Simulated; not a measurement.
A set of 12 reactions (group exchange), with CCSD(T)/CBS values in kJ/mol:

```csv
reaction,ΔE
`[F][GaH2]` + `N[SiH3]` → `N[SiH2][GaH2]` + H–F,86.2
`OB(O)c1ccsc1` + `Brc1ccc[nH]1` → `OB(O)c1ccc[nH]1` + `Brc1ccsc1`,-19.7
`CB(C)C[SiH3]` + `COBF` → `FBOC[SiH3]` + `CB(C)C`,30.9
`[SH][Ge][Cl]` + `CC(C)O[SiH3]` → `[SiH3][O][Ge][Cl]` + `CC(C)S`,-37.2
`F[SiH2]C(F)S` + `OBO` → `OB(O)[SiH2]F` + `FCS`,19.8
`[SiH3]OCS[SiH3]` + CH₄ → `CCO[SiH3]` + `[SiH3]S`,-9.4
`N[SiH2][AlH][SeH]` + `C=CC=[Se]` → `C=CC(=[Se])[SeH]` + `N[SiH2][AlH2]`,151.4
`c1cc[c]([SnH2][c]2ccccc2)cc1` + `[F][GeH]([F])[F]` → `[F][Ge]([F])([F])[c]1ccccc1` + `[SnH3][c]1ccccc1`,-14.6
`[AlH2][BH]CCl` + `[AlH2][Cl]` → `Cl[CH2][AlH][Cl]` + `[BH2][AlH2]`,2.1
`C[SiH2][Al]1[CH2][SiH2]1` + GeH₄ → `[GeH3][Al]1[CH2][SiH2]1` + `C[SiH3]`,-27.9
`CS[SiH2][SeH]` + `CC(C)(C)C(=O)O` → `O=C(O)[SiH2][SeH]` + `CSC(C)(C)C`,102.5
`[AlH2][I]` + `C=CC` → `C/C=[CH]/[AlH2]` + HI,149.0
```

Isolated molecules relaxed with PBE0-D4/def2-TZVP; ΔE leaves out vibrations. CCSD(T)/CBS adds triple-zeta CCSD(T) − MP2 to the extrapolated MP2 energy (def2 sets, frozen cores). This one scheme is used for every species. Functionals use def2-TZVPP. B3LYP here is the variant with VWN-RPA as its local correlation; programs differ in this. Elements past krypton have def2 core potentials. For Br, Ga, Ge, I, Se, Sn outer-core shells are correlated without core-valence functions, which leaves a few kJ/mol of doubt a bond. Scalar relativity is left out up to krypton. One conformer a species, not always the lowest. Close contacts that the SMILES don't draw, and that count in the energies: Cl···B 2.18 Å in `[AlH2][BH]CCl`; Al···Cl 2.46 Å in `Cl[CH2][AlH][Cl]`.

Task: Give the mean, mean absolute and largest difference (level minus CCSD(T)/CBS, kJ/mol) for: PBE-D4, B3LYP-D4, ωB97X-V, ωB97M-V, B2PLYP, B3LYP, HF/def2-TZVPP, SCS-MP2/def2-TZVPP, CCSD/def2-TZVPP, HF/def2-QZVPP, MP2/def2-QZVPP, HF/CBS(def2), MP2/CBS(def2), CCSD/CBS(def2). (Best estimate.)

Result: The calculation gave: 
| level | mean | mean absolute | largest |
| --- | --- | --- | --- |
| PBE-D4 | -1.4 | 7.6 | -13.5 |
| B3LYP-D4 | -1.1 | 4.9 | -8.5 |
| ωB97X-V | -0.3 | 3.8 | 12.3 |
| ωB97M-V | 0.1 | 2.8 | 9.5 |
| B2PLYP | -0.6 | 3.9 | 16.4 |
| B3LYP | -1.5 | 6.0 | 15.8 |
| HF/def2-TZVPP | 1.7 | 11.0 | 31.7 |
| SCS-MP2/def2-TZVPP | 0.0 | 3.8 | 17.5 |
| CCSD/def2-TZVPP | -0.7 | 3.0 | 7.8 |
| HF/def2-QZVPP | 1.8 | 10.7 | 34.5 |
| MP2/def2-QZVPP | 1.1 | 4.6 | -9.6 |
| HF/CBS(def2) | 1.8 | 10.7 | 34.8 |
| MP2/CBS(def2) | 1.3 | 4.7 | 8.7 |
| CCSD/CBS(def2) | -0.2 | 2.0 | 4.1 |

The largest T1 diagnostic in the set is 0.018, for `C=CC=[Se]` (customary mark 0.02).

CCSD(T)/CBS is a level of theory with its own doubt, and the functionals carry their triple-zeta basis error, so these figures describe this set and don't rank the functionals.

Wall times of runs on species here (2 to 25 atoms): PBE-D4/def2-TZVPP single point (48 runs), 0.2 to 17 s each on 2 to 11 threads, plus one NVIDIA H100 GPU for 7 of the runs; B97M-V/def2-TZVPP single point (38 runs), 0.45 to 21 s each on 2 to 11 threads, plus one NVIDIA H100 GPU for 5 of the runs; PBE0-D4/def2-TZVP relaxation (48 runs), 0.76 s to 3.3 min each on 2 to 11 threads, plus one NVIDIA H100 GPU for 7 of the runs; PBE0-D4/def2-TZVP vibrational analysis (35 runs), 1.2 s to 4.9 min each on 2 to 4 threads, plus one NVIDIA H100 GPU for 2 of the runs. They ran on various AMD EPYC, Arm Neoverse and Intel Xeon processors (where recorded). Some hosts and some GPUs were shared, and the program was a development build.
